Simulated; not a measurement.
All-electron atom: Hs2+ in [Rn] 5f14 6d5 7s1. Method: Dirac Kohn-Sham, PBEsol, spin-unpolarised, spherical densities, point nucleus; open shells fill j = l - 1/2 first; computed with a radial shooting solver on a logarithmic mesh with Libxc functionals.

Unscreened Slater integrals over Kohn-Sham orbitals (hartree). Large and small components are both included.

integral,value
"F0(6d5/2,6d5/2)",0.46211
"F2(6d5/2,6d5/2)",0.24566
"F4(6d5/2,6d5/2)",0.16382
"F0(6d5/2,7s1/2)",0.39684
"G2(6d5/2,7s1/2)",0.15477
"F0(6d5/2,6d3/2)",0.47609
"F2(6d5/2,6d3/2)",0.25236
"G2(6d5/2,6d3/2)",0.25124
"G4(6d5/2,6d3/2)",0.16774
"F0(6d5/2,5f7/2)",0.58037
"F2(6d5/2,5f7/2)",0.16727
"F4(6d5/2,5f7/2)",0.082431
"G1(6d5/2,5f7/2)",0.061621
"G3(6d5/2,5f7/2)",0.053208
"G5(6d5/2,5f7/2)",0.042233
"F0(7s1/2,7s1/2)",0.36072
"F0(7s1/2,6d3/2)",0.40424
"G2(7s1/2,6d3/2)",0.14054
"F0(7s1/2,5f7/2)",0.45703
"G3(7s1/2,5f7/2)",0.022054
"F0(6d3/2,6d3/2)",0.49172
"F2(6d3/2,6d3/2)",0.26155
"F0(6d3/2,5f7/2)",0.61306
"F2(6d3/2,5f7/2)",0.18879
"G3(6d3/2,5f7/2)",0.065040
"G5(6d3/2,5f7/2)",0.051131
"F0(5f7/2,5f7/2)",1.1106
"F2(5f7/2,5f7/2)",0.56170
"F4(5f7/2,5f7/2)",0.37228
"F6(5f7/2,5f7/2)",0.27572

Cost: the calculation behind this took 0.23 s of wall time on one thread (processor not recorded).
